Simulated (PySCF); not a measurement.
# Simulated characterisation data

[PySCF: structure optimised with GFN2-xTB; NMR shieldings at PBE0/pcSseg-1/GIAO; a single conformation; relativity neglected; in vacuum; rapidly exchanging positions averaged]

Shifts are taken against calculated references (same method and geometry level): TMS for 1H (31.72 ppm), 13C (186.93 ppm). Splittings of carbon signals by F and P are missing where no couplings were computed. Where no couplings were computed, multiplicities follow the n + 1 count of equivalent neighbours, and m marks all less simple cases (inequivalent or close neighbours, rings, F or P nearby). Shifts are as computed. Against solution values, carbons near 30 ppm lie about +3 ppm off and those near 130 ppm about +5 ppm. Of 1211 compounds with measured shifts, 218 miss one by over three times the rms of a fit or turn the order of signals round; such compounds aren't used in these exercises.

Compound 1 (CH$_{11}$O$_{2}$PSi$_{3}$). 1H NMR (600 MHz, computed): δ 5.82 (m, 2H), 5.30 (q, 2H), 4.93 (s, 2H), 1.44 (m, 2H), 0.66 (t, 3H). 13C{1H} NMR (computed): δ 1.7. Structure: `InChI=1S/CH11O2PSi3/c1-5-2-6-3-7-4/h4-7H2,1H3`.

Compound 2 (C$_{4}$H$_{12}$O$_{2}$Si$_{2}$). 1H NMR (600 MHz, computed): δ 4.90 (s, 3H), 4.47 (m, 1H), 4.47 (m, 1H), 4.46 (m, 1H), 4.06 (m, 1H), 3.47 (m, 1H), 3.39 (m, 1H), 3.37 (m, 1H), 1.06 (m, 1H), 0.67 (m, 1H). 13C{1H} NMR (computed): δ 78.0, 71.4, 63.0, 12.6. Structure: `[SiH3]O[C@H]1COCC[SiH2]1`.

Of two timed runs behind this (PBE0/pcSseg-1 NMR shielding; inputs of 18 to 20 atoms), the shorter took 40 s of wall time and the longer 2 min, on one thread of Arm Neoverse V1 or Intel Xeon at 2.5 GHz. The hosts were shared, so the times are rough.
